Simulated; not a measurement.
Values are calculated unless marked as measured or tabulated.
Question: Md63+, configuration [Kr] 4d2. Level of theory: non-relativistic Kohn-Sham, LB94 model potential, spin-polarised, spherical densities, point nucleus; open shells are filled with parallel spins first (spin-orbit coupling, left out, can overturn this in heavy ions); relativity is left out, which matters for an element this heavy (a radial shooting solver on a logarithmic mesh with Libxc functionals). Some entries of the table are withheld. Estimate them.

orbital,occ.,eigenvalue (Ry),<r> (bohr),<1/r> (bohr^-1)
1s down,1,-9258.314,0.01495,100.5
1s up,1,-9258.299,0.01495,100.5
2s up,1,-1864.196,0.06226,23.96
2s down,1,-1864.054,0.06226,23.96
2p up,3,-1818.779,0.05243,24.01
2p down,3,-1818.704,0.05243,24.02
3s down,1,-676.1982,0.1513,9.692
3s up,1,-676.1517,0.1513,9.695
3p up,3,-654.3159,0.1430,9.662
3p down,3,-654.3092,0.1430,9.658
3d up,5,-614.2780,0.1232,9.596
3d down,5,-614.1368,0.1233,9.593
4s up,1,-336.0432,0.2918,4.967
4s down,1,-335.5495,0.2917,4.969
4p up,3,-325.8906,(1),4.929
4p down,3,-325.4120,(2),4.933
4d up,2,-308.0067,0.2720,4.851
4d down,0,-307.6036,0.2717,4.858

Answer: 
(1) 4p up <r> (bohr): 0.2863
(2) 4p down <r> (bohr): 0.2862

The run behind this took 0.14 s (wall time) on one thread (processor not recorded).
